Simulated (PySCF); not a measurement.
Two species compared at the same levels of theory.

First species: C5H11NO.
Cartesian coordinates in Å at the PBE0-D3(BJ)/def2-SVP level; atoms count from 1:
```xyz
18
C5H11NO angstrom
C      1.734    0.704    1.011
N      0.454    0.200    0.595
C      0.550   -1.052   -0.122
C     -0.837   -1.561   -0.471
O     -1.558   -0.613   -1.212
C     -1.675    0.594   -0.508
C     -0.313    1.166   -0.160
H      2.405    0.959    0.159
H      2.251   -0.044    1.632
H      1.604    1.614    1.618
H      1.067   -1.795    0.508
H      1.142   -0.944   -1.061
H     -1.377   -1.807    0.466
H     -0.772   -2.472   -1.083
H     -2.235    1.292   -1.149
H     -2.252    0.439    0.427
H     -0.441    2.081    0.443
H      0.207    1.460   -1.102
```

Second species: C3H6O4Si.
Atom-mapped SMILES: `[CH3:1][C:2](=[O:3])[O:4][SiH2:5][C:6](=[O:7])[OH:8]` (hydrogens: H9, H10, H11 on C1; H12, H13 on Si5; H14 on O8)

Levels: CAM-B3LYP/def2-SVPD for HOMO energy, LUMO energy, HOMO–LUMO gap and static isotropic polarisability; TDDFT CAM-B3LYP/def2-SVPD for lowest singlet excitation. Geometries: PBE0-D3(BJ)/def2-SVP. All species are isolated and taken at one optimised geometry, non-relativistic unless stated. Electronic properties by PySCF.

The conformers computed, where there is a choice (atom-mapped SMILES and torsion angles):
- `[CH3:1][C:2](=[O:3])[O:4][SiH2:5][C:6](=[O:7])[OH:8]`: C1–C2–O4–Si5 179°, C2–O4–Si5–C6 -179°, O4–Si5–C6–O7 -1°, H–O8–C6–Si5 180°

The conformers of `CN1CCOCC1` aren't listed.

Values for the first species:

| Quantity | Value |
| --- | --- |
| HOMO energy | -7.72 eV |
| LUMO energy | 1.42 eV |
| HOMO–LUMO gap | 9.14 eV |
| Lowest singlet excitation | 6.24 eV |
| Static isotropic polarisability | 72.7 au |

**Question.** Estimate the same properties for the second species, and the change in each.

**Answer.** 
| property | first | second | second less first |
| --- | --- | --- | --- |
| HOMO energy | -7.72 eV | -9.55 eV | -1.83 eV |
| LUMO energy | 1.42 eV | 0.23 eV | -1.19 eV |
| HOMO–LUMO gap | 9.14 eV | 9.78 eV | +0.64 eV |
| lowest singlet excitation | 6.24 eV | 5.11 eV | -1.13 eV |
| static isotropic polarisability | 72.7 au | 75.2 au | +2.5 au |

On the first: In wavenumbers S1 is 50400 cm⁻¹ (1 eV = 8065.54 cm⁻¹). The principal polarisabilities are 65.4, 75.2 and 77.3 au; their mean is the isotropic value.

On the second: S1 lies 4.67 eV below the HOMO–LUMO gap; its leading configuration is HOMO→LUMO, weight 0.86. The 10 singlets span 5.11 to 8.29 eV, and their oscillator strengths add up to 0.18.

Time and hardware: of two timed runs behind this (TDDFT CAM-B3LYP/def2-SVPD; inputs of 14 to 18 atoms), the shorter needed 44 s of wall time and the longer 6.8 min, on one thread of Arm Neoverse N1 or Intel Xeon at 2.6 GHz. The hosts were shared, so the times are rough.
